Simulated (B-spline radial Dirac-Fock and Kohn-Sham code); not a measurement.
## Auger decay of the N4 hole in Ra²⁺

System: radium as Ra²⁺ in the configuration 1s2 2s2 2p6 3s2 3p6 3d10 4s2 4p6 4d10 4f14 5s2 5p6 5d10 6s2 6p6, inside a Watson sphere of charge -2 and radius 2.2 Å (a model of the Madelung potential; inside it an electron's potential energy is raised by 13.1 eV).

The run's input, task.json:

```json
{"items": [{
  "Z": 88,
  "q": 2,
  "cfg": [[1, 0, 2], [2, 0, 2], [2, 1, 6], [3, 0, 2], [3, 1, 6], [3, 2, 10], [4, 0, 2], [4, 1, 6], [4, 2, 10], [4, 3, 14], [5, 0, 2], [5, 1, 6], [5, 2, 10], [6, 0, 2], [6, 1, 6]],
  "A": 226,
  "rrms": 5.7211,
  "watson": [-2, 2.2],
  "do": ["binding", "quiet", "decay"],
  "holes": ["K", "L1", "L2", "L3", "M1", "M2", "M3", "M4", "M5", "N1", "N2", "N3", "N4", "N5", "N6", "N7"]
}]}
```

Command: `python xray_run.py task.json out`

Level of theory: independent-particle rates on relativistic LDA orbitals of the hole state (multipoles up to L = 3, Coulomb Auger matrix elements, transition energies from Dirac-Fock); a radial finite-basis atomic code. Kinetic energies are configuration averages from the vacuum level; the two-hole energies are estimated from single-hole states.

```
transition  kinetic energy (eV)  width (meV)  share (%)
   N4-N6N6                22.84          137        2.2
   N4-N6N7                29.88          363        5.9
   N4-N6O1                63.92          715       11.6
   N4-N7O1                71.90         56.5        0.9
   N4-N6O2                123.2          617       10.0
   N4-N7O2                130.9          103        1.7
   N4-N6O3                163.6          797       12.9
   N4-N7O3                171.6         50.8        0.8
   N4-N6O4                253.7          752       12.2
   N4-N6O5                259.5          786       12.8
   N4-N7O4                261.5          819       13.3
   N4-N7O5                267.6         34.8        0.6
   N4-O1O4                285.0         74.3        1.2
   N4-N6P1                298.1          132        2.1
   N4-N6P2                316.9         95.2        1.5
   N4-N6P3                324.0          115        1.9
   N4-O2O4                345.1         47.8        0.8
   N4-O3O4                382.7          100        1.6
   N4-O4O4                471.3         60.3        1.0
   N4-O4O5                476.8          119        1.9
```

Coster-Kronig rates are the weakest part of this model and often come out 1.5 to 2.5 times too large. The listed channels hold 97 % of the non-radiative rate. Summed by principal shells, of 6.16 eV in all: NNO 76.8 %, NNN 8.4 %, NOO 7.9 %, NNP 6.2 %, NOP 0.7 %.

Values without a named source are computed, but for edge energies of neutral atoms, which are taken from tables.
